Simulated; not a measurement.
All-electron atom: neutral calcium in [Ne] 3s2 3p4 4s2 3d2 (not the ground configuration). All-electron calculation, scalar-relativistic Kohn-Sham, HCTH/407, spin-polarised, spherical densities, point nucleus; open shells are filled with parallel spins first. Program: a radial shooting solver on a logarithmic mesh with Libxc functionals.

Radial electron density D(r) = 4 pi r^2 rho(r):

```
   r/bohr * D(r) (the largest magnitude, 24.5, reaches the edge; | marks zero)
 0.003297 | *
 0.003778 | *
 0.004328 |  *
 0.004958 |  *
 0.005681 |   *
 0.006508 |    *
 0.007456 |     *
 0.008543 |       *
 0.009787 |         *
  0.01121 |            *
  0.01285 |              *
  0.01472 |                  *
  0.01686 |                     *
  0.01932 |                          *
  0.02231 |                              *
  0.02556 |                                   *
  0.02929 |                                        *
  0.03355 |                                            *
  0.03844 |                                                *
  0.04404 |                                                  *
  0.05045 |                                                    *
  0.05781 |                                                   *
  0.06623 |                                                  *
  0.07587 |                                               *
  0.08693 |                                           *
  0.09959 |                                       *
   0.1141 |                                     *
   0.1307 |                                     *
   0.1498 |                                       *
   0.1716 |                                           *
   0.1966 |                                                *
   0.2252 |                                                     *
    0.258 |                                                      *
   0.2956 |                                                    *
   0.3387 |                                              *
    0.388 |                                     *
   0.4446 |                           *
   0.5093 |                   *
   0.5835 |              *
   0.6685 |             *
   0.7659 |             *
   0.8775 |               *
    1.005 |               *
    1.152 |              *
     1.32 |            *
    1.512 |         *
    1.746 |     *
        2 |   *
    2.292 |  *
    2.626 | *
    3.008 | *
    3.446 | *
    3.948 |*
    4.524 |*
    5.183 |*
    5.938 *
    6.803 *
    7.794 *
    8.929 *
    10.23 *
    11.72 *
    13.43 *
```

D(r) has 3 maxima, at r = 0.0525, 0.256, 0.989 bohr, and minima at 0.124, 0.674 bohr, inside which lie 2.16, 10.45 electrons.

Timing: the calculation behind this took 0.19 s on one thread (processor not recorded).
